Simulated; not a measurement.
PBE exchange is replaced step by step with exact exchange (0 % is PBE, 25 % PBE0; no dispersion term), basis def2-SVP. System: Cr(tmeda)(hfac)2 (C16H18CrF12N2O4). Charge 0, multiplicity 5. Geometry: r2SCAN-D4/def2-SVP.

Geometry of the quintet:

Cartesian coordinates in Å:
```
Cr 0.206 0.051 0.008
N 0.035 2.201 0.258
C -0.559 2.843 -0.929
C -0.793 2.525 1.436
C 1.440 2.620 0.463
C 2.367 1.900 -0.503
N 2.295 0.432 -0.311
C 3.095 -0.005 0.851
C 2.782 -0.285 -1.507
H -0.623 3.937 -0.779
H -1.572 2.444 -1.080
H 0.023 2.624 -1.832
H -0.832 3.620 1.589
H -0.382 2.028 2.323
H -1.808 2.140 1.269
H 1.704 2.370 1.503
H 1.542 3.717 0.349
H 3.407 2.258 -0.378
H 2.073 2.110 -1.543
H 4.168 0.177 0.656
H 2.925 -1.079 1.007
H 2.780 0.516 1.762
H 3.853 -0.068 -1.672
H 2.643 -1.363 -1.344
H 2.194 0.010 -2.383
O -1.715 -0.192 0.229
C -2.495 -0.651 -0.681
C -3.784 -1.223 -0.111
F -4.485 -0.258 0.510
F -3.515 -2.171 0.794
F -4.569 -1.756 -1.057
C -2.272 -0.634 -2.062
C -1.077 -0.140 -2.590
C -0.926 0.099 -4.080
F 0.197 -0.469 -4.547
F -0.825 1.425 -4.322
F -1.957 -0.369 -4.790
O -0.031 0.203 -1.929
H -3.053 -0.984 -2.735
O 0.507 -0.050 1.920
C 0.127 -1.074 2.631
C 0.068 -0.763 4.105
F -0.743 0.288 4.346
F 1.288 -0.417 4.569
F -0.369 -1.794 4.839
C -0.205 -2.332 2.135
C -0.056 -2.632 0.773
C -0.604 -3.914 0.192
F -1.572 -3.643 -0.710
F -1.130 -4.722 1.123
F 0.348 -4.604 -0.459
O 0.497 -1.861 -0.116
H -0.609 -3.086 2.809
```

Single mean-field runs in def2-SVP are fitted with def2-universal-jkfit. At PBE0-D4/def2-SVP a triplet of charge 0 lies 0.35 eV below the quintet, each at its own geometry. That triplet is doubtful there (⟨S²⟩ 2.67, where a pure state has 2.00).

HOMO and LUMO are taken over both spins.

```
exact exchange (%)  HOMO (eV)  LUMO (eV)  gap (eV)   ⟨S²⟩
                 0      -3.29      -3.29      0.00  6.030
                 5      -3.46      -3.13      0.33  6.033
                10      -3.63      -3.05      0.58  6.037
                15      -3.79      -3.02      0.77  6.040
                25      -4.12      -2.95      1.17  6.049
                35      -4.47      -2.85      1.62  6.064
                50      -5.18      -2.62      2.56  6.086
```

Cost: 7 timed runs behind this (inputs of 53 atoms) needed 8.6 to 15 s of wall time each (median 13 s), on one NVIDIA H100 GPU, with 2 threads of AMD EPYC 7R13. Of these: PBE0-D4/def2-SVP single point, 15 s. Launch command: `dft run in.yaml --threads 2 --pin off --events-out ev --progress --plain --max-ram 22528MiB --backend cuda --devices 0, --max-vram 18GiB`. The hosts and some GPUs were shared with other jobs. The program was a development build.
